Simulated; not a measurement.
All-electron atom: Cf12+ in [Hg] 5f4 6p2. Calculated with a radial shooting solver on a logarithmic mesh with Libxc functionals: scalar-relativistic Kohn-Sham, LDA (Slater exchange, Perdew-Wang correlation), spin-polarised, spherical densities, point nucleus; open shells are filled with parallel spins first (spin-orbit coupling, left out, can overturn this in heavy ions).

Unscreened Slater integrals over Kohn-Sham orbitals (eV). They are taken over the spin-up orbitals.

\begin{tabular}{lr}
integral & value \\ \hline
F0(6p,6p) & 18.503 \\
F2(6p,6p) & 10.223 \\
F0(6p,5f) & 20.986 \\
F2(6p,5f) & 9.3411 \\
G2(6p,5f) & 4.8843 \\
G4(6p,5f) & 3.9352 \\
F0(6p,6s) & 19.622 \\
G1(6p,6s) & 12.482 \\
F0(6p,5d) & 21.976 \\
F2(6p,5d) & 8.2407 \\
G1(6p,5d) & 2.4147 \\
G3(6p,5d) & 2.4123 \\
F0(5f,5f) & 26.555 \\
F2(5f,5f) & 13.778 \\
F4(5f,5f) & 9.2391 \\
F6(5f,5f) & 6.8794 \\
F0(5f,6s) & 23.059 \\
G3(5f,6s) & 6.4712 \\
F0(5f,5d) & 29.053 \\
F2(5f,5d) & 14.747 \\
F4(5f,5d) & 9.8291 \\
G1(5f,5d) & 18.132 \\
G3(5f,5d) & 11.398 \\
G5(5f,5d) & 8.2155 \\
F0(6s,6s) & 21.129 \\
F0(6s,5d) & 24.415 \\
G2(6s,5d) & 4.3596 \\
F0(5d,5d) & 32.572 \\
F2(5d,5d) & 17.298 \\
F4(5d,5d) & 11.856 \\
\end{tabular}

Derived for the open shells (J is the average intra-shell exchange parameter used in DFT+U). 5f: F4/F2 = 0.671, F6/F2 = 0.499, J = (286 F2 + 195 F4 + 250 F6)/6435 = 1.160 eV. 6p: J = F2/5 = 2.045 eV.

Timing: the run behind this needed 0.47 s (wall time) on one thread (processor not recorded).
